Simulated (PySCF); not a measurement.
A series of related molecules.

All values: wB97X-D/def2-SVPD (PySCF) at PBE0-D3(BJ)/def2-SVP geometries, gas phase, one conformer each. Core orbitals are frozen in the response; Δα² is half the sum of the squared differences of the principal polarisabilities. Atoms past krypton carry effective core potentials.

Question: Rank by dipole moment, lowest first.
A. B(NCMe)Cl3 (`CC#N->B(Cl)(Cl)Cl`)
B. B(NH3)Cl3 (`N->B(Cl)(Cl)Cl`)
C. B(SbMe3)Cl3 (`[CH3][Sb]([CH3])([CH3])->[B](Cl)(Cl)Cl`)
D. B(NHMe2)Cl3 (`CN(C)->B(Cl)(Cl)Cl`)

Answer: B (6.18 D), D (6.59 D), C (7.29 D), A (9.75 D).

Question: Rank by mean static polarisability, lowest first.
A. B(NHMe2)Cl3 (`CN(C)->B(Cl)(Cl)Cl`)
B. B(SMe2)Cl3 (`CS(C)->B(Cl)(Cl)Cl`)
C. B(SbMe3)Cl3 (`[CH3][Sb]([CH3])([CH3])->[B](Cl)(Cl)Cl`)
D. B(NH3)Cl3 (`N->B(Cl)(Cl)Cl`)

Answer: D (9.83 Å³), A (12.97 Å³), B (14.86 Å³), C (19.93 Å³).

Question: Rank by HOMO–LUMO gap, highest first.
A. B(SMe2)Cl3, `CS(C)->B(Cl)(Cl)Cl`
B. B(NH3)Cl3, `N->B(Cl)(Cl)Cl`
C. B(SbMe3)Cl3, `[CH3][Sb]([CH3])([CH3])->[B](Cl)(Cl)Cl`
D. B(NCMe)Cl3, `CC#N->B(Cl)(Cl)Cl`

Answer: A (11.39 eV), B (10.95 eV), C (10.37 eV), D (9.83 eV).

All values together:

| SMILES | change | formula | μ (D) | HOMO (eV) | LUMO (eV) | α (Å³) | Δα (Å³) | electrons | α per electron (Å³) | ΔSCF removal energy (eV) |
| --- | --- | --- | --- | --- | --- | --- | --- | --- | --- | --- |
| N->B(Cl)(Cl)Cl | parent | BCl3H3N | 6.18 | -10.02 | 0.93 | 9.83 | 1.25 | 66 | 0.149 | – |
| CN(C)->B(Cl)(Cl)Cl | donor: NH3 to NHMe2 | C2H7BCl3N | 6.59 | -9.87 | 1.47 | 12.97 | 0.91 | 82 | 0.158 | 10.24 |
| CS(C)->B(Cl)(Cl)Cl | donor: NH3 to SMe2 | C2H6BCl3S | 6.27 | -10.01 | 1.38 | 14.86 | 2.14 | 90 | 0.165 | – |
| [CH3][Sb]([CH3])([CH3])->[B](Cl)(Cl)Cl | donor: NH3 to SbMe3 | C3H9BCl3Sb | 7.29 | -9.00 | 1.38 | 19.93 | 1.82 | 134 | 0.149 | – |
| CC#N->B(Cl)(Cl)Cl | donor: NH3 to NCMe | C2H3BCl3N | 9.75 | -9.65 | 0.19 | 13.02 | 3.48 | 78 | 0.167 | – |

A dash marks a removal energy that wasn't run or isn't settled.

Question: Give the shifts from the parent, `N->B(Cl)(Cl)Cl`.

Answer: 
```csv
SMILES,change in μ (D),change in HOMO (eV),change in LUMO (eV),change in mean α (Å³)
CN(C)->B(Cl)(Cl)Cl,+0.41,+0.15,+0.54,+3.14
CS(C)->B(Cl)(Cl)Cl,+0.09,+0.01,+0.45,+5.03
[CH3][Sb]([CH3])([CH3])->[B](Cl)(Cl)Cl,+1.11,+1.02,+0.45,+10.10
CC#N->B(Cl)(Cl)Cl,+3.57,+0.37,-0.74,+3.19
```

Time and hardware: 5 timed runs behind this (TDDFT wB97X-D/def2-SVPD; inputs of 8 to 17 atoms) took 27 s to 4.5 min of wall time each (median 53 s), on one thread of various AMD EPYC and Arm Neoverse processors. The hosts were shared with other jobs.
